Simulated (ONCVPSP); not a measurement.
**What one change does to a pseudopotential (americium (Am), ONCV)**

ONCVPSP 4.0.1 input, shortened (lines: element, Z, core and valence counts, functional; n l f; lmax; l rc ep ncon nbas qcut; lloc lpopt rc5 dvloc0; l nproj debl; icmod fcfact rcfact), PBE, scalar-relativistic:

```
  Am 95.00   13    5        4      upf
    1    0    2.00
    2    0    2.00
    2    1    6.00
    3    0    2.00
    3    1    6.00
    3    2   10.00
    4    0    2.00
    4    1    6.00
    4    2   10.00
    4    3   14.00
    5    0    2.00
    5    1    6.00
    5    2   10.00
    5    3    6.00
    6    0    2.00
    6    1    6.00
    6    2    1.00
    7    0    2.00
    3
    0    2.60    0.00    5    8    4.50
    1    2.85    0.00    4    6    3.70
    2    3.20    0.00    3    8    4.90
    3    1.20    0.00    4    8    8.80
    4    5    0.85    0.00
    0    2    3.30
    1    1    2.10
    2    1    2.30
    3    2    1.60
    0    0.00    0.00
```

All-electron outer shells of the reference configuration (PBE, scalar-relativistic, ld1.x):

```tsv
shell	level (eV)	outermost node (bohr)	outermost maximum (bohr)
5d	-115.66	0.41	0.75
6s	-54.03	0.73	1.26
6p	-25.33	0.83	1.50
5f	-5.99	0.41	0.95
7s	-4.45	1.64	3.31
6d	-2.10	1.00	2.27
```

Change: functional LDA (Perdew-Zunger).

Cutoffs: the cutoffs (Ha) at which the residual kinetic energy of the hardest occupied pseudo-wave falls to 1 and 0.1 mHa per electron; they do not see the model core or the augmentation charge, which bear on the density cutoff. Errors are all-electron minus pseudo energies relative to the spin-unpolarised reference configuration.

Problem. Predict the effect on cutoff, ghosts and configuration errors.

Solution. The potential gets neither clearly harder nor softer (172 Ha and 197 Ha → 172 Ha and 197 Ha); both files keep a bound ghost (d, p, s); of the 4 tests that both files solve, the error grows in 0 and shrinks in 2 by more than 15 % and 0.3 meV (median size 10.4 → 9.4 meV).

```tsv
quantity	base	changed
cutoff, loose	172 Ha	172 Ha
cutoff, tight	197 Ha	197 Ha
loose cutoff by channel	s 8.1 Ha, p 5.5 Ha, d 5.6 Ha, f 172 Ha	s 8.1 Ha, p 5.5 Ha, d 5.6 Ha, f 172 Ha
bound ghosts	s, p, d	s, p, d
GHOST(+) flags under 300 eV	s at 47.9 eV	s at 48.2 eV
error for 5f7 6s2 6p6 6d0 7s2, meV [ΔE -2.65 → -2.61 eV]	+1.9	+1.7
error for 5f7 6s2 6p6 6d0 7s1, meV [ΔE 3.74 → 4.04 eV]	+8.9	+7.1
error for 5f7 6s2 6p6 6d0 7s0, meV [ΔE 15.62 → 16.18 eV]	+18	+13
error for 5f7 6s2 6p6 6d0.5 7s1.5, meV [ΔE -1.29 → -1.24 eV]	+12	+12
s: phases at 2.64 bohr within 0.05 rad from the reference energy up to (Ha; the scan ends near 5)	1.5	1.5
p: phases at 2.89 bohr within 0.05 rad from the reference energy up to (Ha; the scan ends near 5)	-0.1	-0.1
d: phases at 3.25 bohr within 0.05 rad from the reference energy up to (Ha; the scan ends near 5)	0.8	0.8
f: phases at 1.22 bohr within 0.05 rad from the reference energy up to (Ha; the scan ends near 5)	to the end of the scan	to the end of the scan
```

 A true bound ghost makes a file unfit for plane-wave use even where its test errors are small: the radial tests pick states by their node count and pass the ghost by.

The phases are scanned on a grid, which can step over a narrow ghost, so a range of agreement may be shorter than given.

Run times: of two timed runs behind this, the shorter took 5.8 s of wall time and the longer 6.2 s, on one thread (processor not recorded).
